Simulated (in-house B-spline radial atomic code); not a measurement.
The outermost shell (largest non-relativistic mean radius) with and without relativity; Dirac values are averaged over j. Computed with an all-electron radial atomic-structure program (B-spline basis): non-relativistic Hartree-Fock and Dirac-Hartree-Fock, averages of the configuration (point nuclei without relativity, finite nuclei with it).

| ion | configuration | outermost shell | radius non-relativistic (bohr) | radius Dirac (bohr) | radius change (%) | level non-relativistic (eV) | level Dirac (eV) | spin-orbit splitting (eV) |
| --- | --- | --- | --- | --- | --- | --- | --- | --- |
| Fe4+ | [Ar] 3d4 | 3d | 0.91146 | 0.91449 | 0.33186 | -75.156 | -74.763 | 0.18885 |
| Ru4+ | [Kr] 4d4 | 4d | 1.3593 | 1.3691 | 0.72424 | -59.818 | -59.132 | 0.43529 |
| Os4+ | [Xe] 4f14 5d4 | 5d | 1.514 | 1.5337 | 1.3045 | -56.011 | -54.553 | 1.2944 |
| Hs4+ | [Rn] 5f14 6d4 | 6d | 1.7175 | 1.7584 | 2.384 | -51.950 | -49.452 | 2.2692 |

Time and hardware: 8 timed runs behind this took 0.04 to 1.6 s of wall time each (median 0.62 s), on one thread (processor not recorded).
